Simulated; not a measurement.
Reactions of CH8BNSi (`B[SiH2]CN`).

Program: an electronic-structure code. Geometries: PBE0-D4/def2-TZVP. ΔE: electronic, gas phase. CCSD(T)/CBS adds triple-zeta CCSD(T) − MP2 to the extrapolated MP2 energy (def2 sets, frozen cores). This one scheme is used for every species. Functionals use def2-TZVPP. B3LYP here is the variant with VWN-RPA as its local correlation; programs differ in this. Triplets are unrestricted, without spin–orbit coupling. For Ge outer-core shells are correlated without core-valence functions, which leaves a few kJ/mol of doubt a bond. Scalar relativity is left out up to krypton. One conformer a species, not always the lowest.

```tsv
reaction	CCSD(T)/CBS(def2) (kJ/mol)
`B[SiH2]CN` + CH₃NH₂ → `CN[SiH2]CN` + BH₃	-70
`B[SiH2]CN` + `[CH3][GeH3]` → `B[CH2][GeH3]` + `NC[SiH3]`	?
`B[SiH2]CN` → `B[SiH2]N` + `[CH2]` (triplet)	336
`B[SiH2]CN` + H₂O → `NC[SiH2]O` + BH₃	?
`B[SiH2]CN` + NH₃ → `NC[SiH2]N` + BH₃	-69
`B[SiH2]CN` + `C1CC1` → `BC1CC1` + `NC[SiH3]`	-56
`B[SiH2]CN` → `CB[SiH2]N`	?
`B[SiH2]CN` + `OBF` → `B[SiH2]OBF` + CH₃NH₂	-99
`B[SiH2]CN` → `CB(N)[SiH3]`	-254
`B[SiH2]CN` + `[CH3][AlH][OH]` → `B[O][AlH][CH3]` + `NC[SiH3]`	-167
```

Problem. Fill in the missing values. (Estimate.)

Solution. The calculation gave: `B[SiH2]CN` + `[CH3][GeH3]` → `B[CH2][GeH3]` + `NC[SiH3]`: -47.8 kJ/mol; `B[SiH2]CN` + H₂O → `NC[SiH2]O` + BH₃: -113.5 kJ/mol; `B[SiH2]CN` → `CB[SiH2]N`: -149.1 kJ/mol.

Largest T1 diagnostic: 0.013, for `B[O][AlH][CH3]`.

Wall-clock times of runs on species here (3 to 15 atoms): PBE0-D4/def2-TZVPP single point (21 runs), 0.2 to 5 s each; PBE0-D4/def2-TZVP relaxation (21 runs), 0.8 s to 2.5 min each; CCSD(T)/def2-TZVPP single point (21 runs), 0.3 s to 20 min each; PBE0-D4/def2-TZVP vibrational analysis (19 runs), 0.8 s to 3.9 min each. They ran on 2 to 4 threads of various AMD EPYC and Arm Neoverse processors (where recorded). Some hosts were shared, and the program was a development build.
